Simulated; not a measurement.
Species: Fr V. Configuration: [Hg] 6p3. Method: Dirac Kohn-Sham, Slater X-alpha with alpha = 0.667, spin-unpolarised, spherical densities, point nucleus; open shells fill j = l - 1/2 first; computed with a radial shooting solver on a logarithmic mesh with Libxc functionals. Some entries of the table are withheld. Estimate them.

orbital  occ.  eigenvalue (eV)  r(max) (bohr)  <1/r> (bohr^-1)
1s1/2       2        -101172.3       0.008947            111.6
2s1/2       2        -18521.37        0.05277            27.87
2p1/2       2        -17829.25        0.03816            27.78
2p3/2       4        -14922.06        0.04647            21.36
3s1/2       2        -4595.769         0.1486            10.18
3p1/2       2        -4281.822            (1)            10.09
3p3/2       4        -3622.264            (2)            8.394
3d3/2       4        -3114.489         0.1194            8.299
3d5/2       6        -2977.006         0.1239            7.939
4s1/2       2        -1139.463         0.3322            4.349
4p1/2       2        -1000.748         0.3288            4.239
4p3/2       4        -833.6330         0.3619            3.652
4d3/2       4        -609.6784         0.3510            3.466
4d5/2       6        -578.5955         0.3608            3.339
4f5/2       6              (3)         0.3117            3.043
4f7/2       8              (4)         0.3161            2.996
5s1/2       2        -258.7489         0.7042            1.880
5p1/2       2        -207.6798         0.7302            1.764
5p3/2       4        -171.5415         0.8040            1.549
5d3/2       4         -97.8939         0.8928            1.307
5d5/2       6         -92.8527         0.9190            1.261
6s1/2       2         -64.0219          1.553           0.7776
6p1/2       2         -50.0795          1.713           0.6889
6p3/2       1         -44.1602          1.897           0.6158

Answer. 
(1) 3p1/2 r(max) (bohr): 0.1380
(2) 3p3/2 r(max) (bohr): 0.1547
(3) 4f5/2 eigenvalue (eV): -285.4921
(4) 4f7/2 eigenvalue (eV): -277.8690

Timing: the run behind this needed 0.19 s on one thread (processor not recorded).
